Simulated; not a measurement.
Born–Oppenheimer molecular dynamics of C2H6SSi (10 atoms, charge 0, multiplicity 1). It starts at the highest image of a converged band. Of that band: Neighbouring images differ by up to 1.7 eV, so the band resolves the path poorly. A vibrational analysis at the climbing image gives one clearly imaginary mode, 743i cm⁻¹: a first-order saddle point.

Level of theory: RKS PBE0/def2-SVP.

```json
{
 "ensemble": "NVE (velocity Verlet)",
 "time step": "0.5 fs",
 "steps asked": "200",
 "starting velocities drawn for": "300 K",
 "seed": "9187"
}
```

First frame:

```xyz
10
Properties=species:S:1:pos:R:3
Si -0.907 1.158 0.355
C 0.197 0.096 -0.708
C 1.259 -0.694 -0.107
S -0.144 -1.881 -0.174
H -0.464 2.576 0.160
H -0.860 0.846 1.831
H -2.325 1.032 -0.098
H -0.305 -1.548 -1.502
H 2.105 -1.046 -0.716
H 1.527 -0.590 0.963
```

Problem. What does the run give?

Solution. The run went to its last step.

```json
{
 "steps done": "200",
 "time covered": "100 fs",
 "mean temperature over the second half": "1528 K",
 "spread of the potential energy over the second half": "54.6 meV per atom",
 "mean potential energy of the second half above the start": "-127.2 meV per atom"
}
```

The conserved energy stayed within 2.2 meV per atom of its start (net change -0.13 meV per atom), so there is no drift, though single steps change it by up to 22 meV in the whole system, a sign of fast motions only just resolved. The system heated up, since it started high on the potential surface and ran downhill. A run of 0.1 ps of so small a system gives no equilibrium averages. The orbitals stay closed-shell, which can raise the energy where a bond breaks towards radicals; this wasn't checked here.

Problem. What happens to the structure?

Solution. The step under study would form S4–H8 and break C2–H8. These pairs go: S4–H8 1.38 → 2.44 Å, C2–H8 1.89 → 1.28 Å. In the last frame they stand as before the step (other bonds may differ from the relaxed reactants and products). These pairs come and go: their bonding changes 14 times, last at 92 of 100 fs, so the outcome isn't settled. It ends as one piece, C2H6SSi. Pairs count as bonded within 1.25 times the sum of covalent radii (0.12 Å more for H–H). This is one draw of velocities; another would differ in detail.

Problem. How do temperature and energy run in time?

Solution. 
```csv
time (fs),T (K),potential energy less start (eV),conserved less start (meV/atom)
0.0,300,0.000,0.00
3.0,176,0.129,0.12
6.0,142,0.164,0.09
9.0,169,0.137,0.08
12.0,253,0.050,0.16
15.0,792,-0.507,0.22
18.0,1799,-1.553,-0.33
21.0,2883,-2.683,-1.26
24.0,1700,-1.447,0.09
27.0,987,-0.709,0.16
30.0,1455,-1.194,0.04
33.0,1655,-1.419,-1.75
36.0,1693,-1.457,-1.67
39.0,960,-0.681,0.15
42.0,924,-0.644,0.22
45.0,2351,-2.124,-0.33
48.0,2486,-2.258,0.26
51.0,1405,-1.143,0.02
54.0,721,-0.433,0.25
57.0,1625,-1.376,-0.57
60.0,2042,-1.804,-0.25
63.0,1733,-1.482,-0.04
66.0,922,-0.641,0.26
69.0,1886,-1.642,-0.22
72.0,1334,-1.067,0.30
75.0,1992,-1.760,-1.11
78.0,833,-0.549,0.26
81.0,1386,-1.122,0.18
84.0,2495,-2.283,-1.29
87.0,2415,-2.199,-1.15
90.0,1319,-1.052,0.12
93.0,1112,-0.839,0.10
96.0,915,-0.634,0.13
99.0,1805,-1.565,-0.91
```

Run time: 5.7 min on 2 threads of Intel(R) Xeon(R) Platinum 8375C CPU @ 2.90GHz (Ice Lake) (shared host), peak memory 0.21 GiB.
